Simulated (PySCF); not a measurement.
Saddle point of C$_{2}$H$_{8}$AlN, singlet (C₂H₈AlN ([CH3][NH][AlH][CH3]) → CH₄AlN ([CH3][N][AlH]) + CH₄; bonds formed: C2–H5; bonds broken: Al1–C2, N3–H5), PBE0-D4/def2-TZVP structure:

Al1  (0.546, 0.242, 1.141)
C2  (1.439, 1.088, -0.651)
N3  (-0.652, -0.481, 0.211)
C4  (-1.817, -1.276, 0.042)
H5  (0.388, 0.347, -0.599)
H6  (1.399, 0.683, 2.397)
H7  (2.428, 0.666, -0.445)
H8  (1.396, 2.122, -0.295)
H9  (1.351, 1.135, -1.740)
H10  (-2.632, -0.706, -0.427)
H11  (-2.219, -1.681, 0.981)
H12  (-1.626, -2.139, -0.614)
(Å)

Energies are electronic, without zero-point energy. Barriers and step energies count from the start structure reached by relaxing down the imaginary mode; all methods use the PBE0-D4 structures, on which another method's saddle can fall below an end. Computed with PySCF 2.14 with density fitting (its default auxiliary sets; JK sets also for MP2 and CCSD(T)) (basis: def2-TZVPP, with def2-QZVPP for the basis limit); correlated methods freeze the cores. B3LYP uses VWN-RPA correlation. Extrapolation: Hartree–Fock as exp(−7.88 √X), correlation as X^−2.97.

```tsv
method	barrier (kJ/mol)	step energy (kJ/mol)
SPW92	254.1	241.4
PBE-D4	269.5	225.2
r2SCAN-D4	287.3	240.3
PBE0-D4	296.8	247.6
B3LYP-D4	?	232.6
BHLYP-D4	332.9	255.9
wB97M-V	?	248.3
HF	381.7	268.9
MP2	?	232.1
CCSD	324.8	247.8
CCSD(T)	309.7	238.8
```

(1) Fill in the withheld barriers. (Judge from chemistry; the value comes from the calculation.)

No T1 diagnostic of these runs exceeds 0.021.

Results:

(1) The calculation gives: B3LYP-D4 301.8; MP2 297.9; wB97M-V 311.9 kJ/mol. Each is the energy of the saddle less that of the start structure, by the same method.

For comparison, the barrier by CCSD(T) at an estimated basis limit (MP2 extrapolated from triple and quadruple zeta, plus CCSD(T) − MP2 in triple zeta) is 306.5 kJ/mol.

Labels in which every atom is bracketed show which atoms are joined, not bond orders.

For scale, one of the runs: CCSD(T)/def2-TZVPP, 247 basis functions, launched by `OMP_NUM_THREADS=4 python run.py`. Hardware: 4 CPU threads of an Intel Xeon, shared host. Wall time 28 min; peak host memory 4.7 GiB.
